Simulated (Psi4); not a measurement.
Input for Psi4:
```
memory 2 GB

molecule {
-1 2
C    -0.96925094    1.64446972   -1.61722495
Ge   -0.14528057    0.32384413   -0.16067154
C     1.43507383   -0.35473255   -1.26856155
C    -1.44305596   -1.23333830   -0.43702018
Cl    0.80727249   -0.60480347    2.15509564
H    -1.07320950    1.10152280   -2.55072330
H    -1.94750321    2.00589484   -1.31318889
H    -0.32297419    2.50181430   -1.78254337
H     1.92826762   -1.17571004   -0.75874842
H     1.07953483   -0.70629199   -2.23537789
H     2.17100011    0.42823066   -1.43890885
H    -1.48664574   -1.48966911   -1.49396403
H    -2.44791304   -0.98178347   -0.10442512
H    -1.11181246   -2.10375431    0.11958318
}

set {
  basis sto-3g
  reference uks
}

energy('pbe')
print_variables()
```

### Question
What nuclear repulsion energy does PBE/STO-3G (Psi4 1.11) give?

### Answer
441.1660 Eh

### Question
What <S^2> does PBE/STO-3G give?

### Answer
0.751

### Question
What is the computed number of basis functions (PBE/STO-3G)?

### Answer
51

### Question
What is the computed total energy (PBE/STO-3G)?

### Answer
-2625.7399 Eh

A gas-phase anion may not be bound at this level; its values then depend on the basis.

These values belong to the state on which the SCF converged, which isn't shown to be the lowest.
